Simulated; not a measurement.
Relaxation of CH$_{10}$O$_{2}$Si$_{3}$ (16 atoms, charge 0, multiplicity 1), to a largest force component of 0.015 eV/Å in at most 40 steps.

All numbers below come from RHF/6-31G* in the program.

```xyz
16
Properties=species:S:1:pos:R:3
O -1.010 -1.772 -0.769
C 0.189 -2.204 -0.260
Si 1.089 -1.079 0.922
O 1.545 0.428 0.303
Si 2.818 0.943 -0.682
Si 3.004 -0.252 -2.676
H -1.668 -1.694 -0.040
H 0.876 -2.379 -1.129
H 0.005 -3.150 0.263
H 2.384 -1.727 1.399
H 0.258 -0.877 2.155
H 4.045 0.904 0.086
H 2.568 2.360 -1.047
H 4.202 0.138 -3.464
H 3.085 -1.737 -2.372
H 1.787 -0.030 -3.552
```

Task: Where does it end, and by what steps?

Result: It did not converge within its limit. After 39 steps the energy has fallen by 0.475 eV; H10 moved furthest, 1.44 Å.

| step | energy less start (eV) | largest force component (eV/Å) | accepted |
| --- | --- | --- | --- |
| 0 | 0.0000 | 2.652 | yes |
| 2 | -0.3453 | 0.440 | yes |
| 4 | -0.3892 | 0.191 | yes |
| 6 | -0.4177 | 0.113 | yes |
| 8 | -0.4250 | 0.063 | yes |
| 10 | -0.4281 | 0.112 | yes |
| 12 | -0.4337 | 0.073 | yes |
| 14 | -0.4369 | 0.204 | yes |
| 16 | -0.4509 | 0.198 | yes |
| 18 | -0.4579 | 0.062 | yes |
| 20 | -0.4618 | 0.222 | yes |
| 22 | -0.4654 | 0.043 | yes |
| 24 | -0.4658 | 0.101 | no |
| 26 | -0.4686 | 0.027 | yes |
| 28 | -0.4692 | 0.027 | yes |
| 30 | -0.4698 | 0.030 | yes |
| 32 | -0.4706 | 0.048 | yes |
| 34 | -0.4712 | 0.058 | yes |
| 36 | -0.4722 | 0.090 | yes |
| 38 | -0.4738 | 0.042 | yes |
| 39 | -0.4749 | 0.064 | yes |

```xyz
16
Properties=species:S:1:pos:R:3
O 0.008 -1.898 -1.250
C 0.390 -2.441 0.007
Si 1.020 -1.084 1.169
O 2.301 -0.333 0.498
Si 2.998 0.660 -0.612
Si 2.599 -0.005 -2.835
H -0.810 -1.431 -1.159
H 1.184 -3.148 -0.207
H -0.425 -3.017 0.444
H 1.417 -1.667 2.463
H -0.077 -0.115 1.383
H 4.450 0.666 -0.353
H 2.501 2.039 -0.410
H 3.539 0.764 -3.684
H 2.857 -1.442 -3.049
H 1.227 0.326 -3.268
```

The run took 89 s on 2 threads of Arm Neoverse V2, on a shared host, peak memory 0.3 GiB.
